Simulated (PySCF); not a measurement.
Predicted microwave data (PBE0/pcSseg-1 in PySCF (dipole) on a GFN2-xTB geometry, gas phase) for one isomer of C7H8ClN:

```
Rotational constants : A = 2883, B = 954.1, C = 720.4 MHz
Dipole components    : |μa| = 3.14 D, |μb| = 0.67 D, |μc| = 0.85 D
Inertial defect      : -3.42 u·Å²
κ                    : -0.78
```

Problem. Which candidate fits, each taken in the one conformer that was computed?
A. `[N:1]#[C:2][C@H:3]1[CH2:4][CH2:5]/[C:6](=[CH:7]\[Cl:8])[CH2:9]1` with C2–C3–C4–C5 161°, C3–C4–C5–C6 -30°, C4–C5–C6–C7 -171°, C5–C6–C9–C3 15°
B. `[NH2:1][CH2:2][c:3]1[cH:4][cH:5][cH:6][cH:7][c:8]1[Cl:9]` with H–N1–C2–C3 -64° and 55°, N1–C2–C3–C4 -101°
C. 4-chloro-3-methylaniline (`Cc1cc(N)ccc1Cl`)

Solution. C. It is Cc1cc(N)ccc1Cl, an asymmetric top. The candidates at the same level (rigid rotor, commonest isotopes):

```tsv
SMILES	A (MHz)	B (MHz)	C (MHz)	μa (D)	μb (D)	μc (D)	Δ (u·Å²)	point group	rotor
N#C[C@H]1CC/C(=C\Cl)C1	5114	596.4	547.9	2.18	0.45	1.08	-23.80	C1	near-prolate asymmetric top
Cc1cc(N)ccc1Cl	2883	954.1	720.4	3.14	0.67	0.85	-3.42	–	asymmetric top
NCc1ccccc1Cl	1908	1319	830.7	2.25	0.15	0.48	-39.70	C1	asymmetric top
```

`N#C[C@H]1CC/C(=C\Cl)C1` has A 77 % too high; `NCc1ccccc1Cl` has B 38 % too high. No structure here is proved a minimum.

Run times: 3 timed runs behind this (PBE0/pcSseg-1 NMR shielding; inputs of 17 atoms) took 26 to 59 s of wall time each, on one thread of Arm Neoverse N1 (where recorded). Some hosts were shared, so the times are rough.
